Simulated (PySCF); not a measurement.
## Computed vibrations of [RaF3(H2O)]−

[RaF3(H2O)]− (singlet). PySCF 2.14.0, RKS PBE0, Ra CRENBL with ECP78, F def2-SVP, O def2-SVP, H def2-SVP; non-relativistic Hamiltonian with scalar-relativistic core potentials where named; density fitting; no spin-orbit coupling. Central differences of gradients.

```xyz
7

Ra    0.1583   -0.0082    0.0082
F     1.2917    1.0840    1.8190
F    -2.2681   -0.4086    0.4086
F     1.2917   -1.8190   -1.0840
O    -2.2994    1.3605   -1.3605
H    -2.4729    1.3921   -0.4019
H    -2.4729    0.4019   -1.3921
```

Run from Python with OMP_NUM_THREADS=2. Where DIIS fails, smearing, a level shift and second-order steps follow.
It took 2.2 min on 2 threads of Intel(R) Xeon(R) Platinum 8488C (Sapphire Rapids), on a shared host.

Q: What are the harmonic wavenumbers and infrared intensities?

A: Modes are labelled in Cs; negative numbers are unstable modes, those under 60 cm⁻¹ near the noise; a finer grid moves soft modes by up to 10 cm⁻¹.
```
cm⁻¹  km/mol  symmetry
-472       –       a''
  50     7.3       a''
  69    39.0        a'
  99    13.8        a'
 102     5.0       a''
 122    30.5        a'
 270    60.6        a'
 358    58.2        a'
 370   136.3       a''
 385    50.2        a'
 517     1.3       a''
 882   346.1        a'
1669   194.9        a'
3739    52.0       a''
3773    94.5        a'
```

Q: Is this a minimum?

A: No: 1 unstable; the lowest moves the atoms so:
```
Ra   0.00  0.00  0.00
F    0.00  0.00  0.00
F    0.00  0.02  0.02
F    0.00  0.00  0.00
O    0.00  0.01  0.01
H    0.02 -0.70  0.07
H   -0.02  0.07 -0.70
```
